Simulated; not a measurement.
CBrF3, charge -1, doublet, at the geometry of the source list (a state made from the parent by changing its charge; the spin is typed, not shown lowest) (a gas-phase anion, which may not be bound at this level). Base run: PBE/def2-SVP run with an electronic-structure code.

The input:
Input:
```yaml
crystal:
  periodic: [false, false, false]
  atoms:
    - {symbol: F, position_ang: [-0.58660000, -0.60490000, -1.07020000]}
    - {symbol: C, position_ang: [-0.11260000, 0.00460000, -0.00080000]}
    - {symbol: F, position_ang: [-0.60050000, -0.58490000, 1.07350000]}
    - {symbol: F, position_ang: [-0.51680000, 1.26010000, -0.01510000]}
    - {symbol: Br, position_ang: [1.81660000, -0.07500000, 0.01250000]}
basis:
  gaussian:
    orbitals: def2-SVP
hamiltonian:
  xc: pbe
total_charge: -1
magnetization: {spin_polarized: true, initial_magnetization: 1}
```

The base run was repeated with changes; each row names its change, and settings that it needs were set with it.

| change | basis functions | E (Eh) |
|---|---|---|
| base | 88 | -2910.42520 |
| basis = x2c-SVPall; relativity = none | 88 | -2896.09633 |
| basis = cc-pVDZ-DK; relativity = none | 83 | -2891.34236 |
| basis = x2c-SVPall; relativity = spin-free X2C; nucleus = Gaussian | 88 | -2942.69328 |
| basis = cc-pVDZ-DK; relativity = spin-free X2C; nucleus = Gaussian | 83 | -2943.31980 |
| basis = ANO-RCC-VDZP; relativity = spin-free X2C; nucleus = Gaussian | 83 | -2943.60093 |
| basis = cc-pVDZ-DK; relativity = spin-free X2C | 83 | -2943.33812 |
| basis = ANO-RCC-VDZP; relativity = spin-free X2C | 83 | -2943.62242 |
| basis = x2c-SVPall; relativity = spin-free X2C | 88 | -2942.70944 |
| basis = ANO-RCC-VDZP; relativity = none | 83 | -2889.32852 |

Total energies compare only within one method and basis.

The program warned in this series: the basis is contracted for relativity, which the run leaves out.

A gas-phase anion may not be bound at this level; its values then depend on the basis.

Basis sets contracted for a relativistic Hamiltonian are a mismatch without it, so the rows without relativity aren't non-relativistic limits. No row has spin-orbit coupling; sets with core potentials leave out the core electrons.
